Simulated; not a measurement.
Reactions of `[F][AlH][SbH2]`.

Calculated with an electronic-structure code (gas phase, PBE0-D4/def2-TZVP geometries, no zero-point term in ΔE). CCSD(T)/CBS is the MP2 limit (def2-TZVPP, def2-QZVPP) plus CCSD(T) − MP2 in def2-TZVPP, frozen cores. This one scheme is used for every species. Double bonds are as drawn, so ΔE can hold a change between cis and trans. Elements past krypton have def2 core potentials. For Ga, Ge, Sb, Se outer-core shells are correlated without core-valence functions, which leaves a few kJ/mol of doubt a bond. Scalar relativity is left out up to krypton. Each species was taken in one conformer, which may not be the lowest. Close contacts that the SMILES don't draw, and that count in the energies: H···Al 2.01 Å in `[AlH2][SiH2][SiH2][SiH3]`; Al···F 1.96 Å in `[F][AlH][SiH2][SiH2][AlH2]`.

(1) Order these by ΔE at CCSD(T)/CBS, lowest first. (An estimate is asked.)
A. `[F][AlH][SbH2]` + `B[SiH2]CN` → `[BH2][AlH][SbH2]` + `NC[SiH2]F`
B. `[F][AlH][SbH2]` + `C[SiH]([SiH3])[SeH]` → `[F][AlH][SeH]` + `C[SiH]([SiH3])[SbH2]`
C. `[F][AlH][SbH2]` + `[OH][GaH2]` → `[GaH2][O][SbH2]` + `[F][AlH2]`
D. `[F][AlH][SbH2]` + `C[SiH2][SiH](C)Cl` → `C[SiH](Cl)[SbH2]` + `C[SiH2][AlH][F]`
E. `[F][AlH][SbH2]` + `N/C=C\S` → `[SH][SbH2]` + `N/C=[CH]/[AlH][F]`
F. `[F][AlH][SbH2]` + `[AlH2][SiH2][SiH2][SiH3]` → `[F][AlH][SiH2][SiH2][AlH2]` + `[SiH3][SbH2]`
G. `[F][AlH][SbH2]` + `C#[C][GeH2][F]` → `C#[C][GeH2][SbH2]` + `[F][AlH][F]`
H. `[F][AlH][SbH2]` + `NCOC[SiH3]` → `NC[O][SbH2]` + `[F][AlH][CH2][SiH3]`

Largest T1 diagnostic: 0.016, for `[GaH2][O][SbH2]`.

## Answers

(1) G (-29.9 kcal/mol), H (-13.8 kcal/mol), E (-11.0 kcal/mol), B (-8.8 kcal/mol), F (-5.4 kcal/mol), D (+6.9 kcal/mol), A (+12.6 kcal/mol), C (+14.9 kcal/mol).

Wall-clock times of runs on species here (4 to 14 atoms): PBE0-D4/def2-TZVPP single point (25 runs), 0.3 to 8 s each on 2 to 4 threads, plus one NVIDIA H100 GPU for one of the runs; PBE0-D4/def2-TZVP vibrational analysis (22 runs), 3 s to 5.2 min each on 2 to 4 threads. They ran on various AMD EPYC, Arm Neoverse and Intel Xeon processors (where recorded). Some hosts and some GPUs were shared with other jobs. The program was a development build.
